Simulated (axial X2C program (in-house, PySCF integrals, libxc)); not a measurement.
## NaAt⁻: from Re and ωe to a spectrum

A bond curve at the CCSD(T) level, 2c, was computed with an axial X2C code built on PySCF integrals (basis At dyall-acv3z [13s15p11d6f1g], Na dyall-av3z [10s9p5d2f] (cores contracted in-house)) for the state Ω = 1/2 (⟨Sz⟩ = 0.50, ⟨Lz⟩ = 0.00 at HF). Its fit gives Re = 3.0679 Å, ωe = 152.5 cm⁻¹, ωexe = 1.03 cm⁻¹ and αe = 7.507e-04 cm⁻¹; the masses are 209.9871 and 22.9898 u. Two-component means X2C with spin–orbit coupling and atomic mean-field Coulomb and Gaunt terms.

Correlated methods: 9 electrons correlated (number of frozen shells: At 5 s, 4 p, 3 d, 1 f; Na 2 s, 1 p), 303 virtual spin orbitals or spinors in MP2, 90 natural virtuals in coupled cluster.

Question: Find the reduced mass, Be and the force constant.

Answer: From the CCSD(T) values: μ = 20.7212 u. Be = 16.8576/(μ Re²) = 0.08644 cm⁻¹. k = 5.8918×10⁻⁷ μ ωe² = 0.284 mdyn/Å.

Question: Estimate the centrifugal constant by the Kratzer relation.

Answer: D = 4Be³/ωe² = 1.11e-07 cm⁻¹.

Question: Where do the fundamental and the first overtone lie?

Answer: ν(1←0) = ωe − 2ωexe = 150.4 cm⁻¹; ν(2←0) = 2ωe − 6ωexe = 298.8 cm⁻¹.

Question: Estimate De from a Morse curve and compare with the computed well depth of 0.872 eV to At- + Na.

Answer: De(Morse) = ωe²/(4ωexe) = 0.700 eV against 0.872 eV computed, a ratio of 0.80. The extrapolation falls short: long-range attraction (ionic or ion–induced dipole) or a change of character along the curve can cause this.

Question: A Morse curve ties αe to the other constants (Pekeris). How well does that hold?

Answer: αe(Morse) = 6Be²/ωe × (√(ωexe/Be) − 1) = 7.208e-04 cm⁻¹; the CCSD(T) curve gives 7.507e-04 cm⁻¹, a ratio of 0.96.

Occupations by symmetry block were frozen at the best pattern of an incomplete PBE0 search. De is counted from the lowest determinant-based energies of the atoms at the same level, without counterpoise correction. CCSD and (T) use frozen natural virtuals with an MP2 correction for the truncation; (T) itself is uncorrected, so its De runs slightly low. With the outer-core shells frozen, correlated bond lengths of heavy atoms tend to come out a few hundredths of an ångström too long.

The calculation behind this (2 atoms in its input) took 51 s (wall time) on one thread of Arm Neoverse V1. The host was shared with other jobs, which can slow a run.
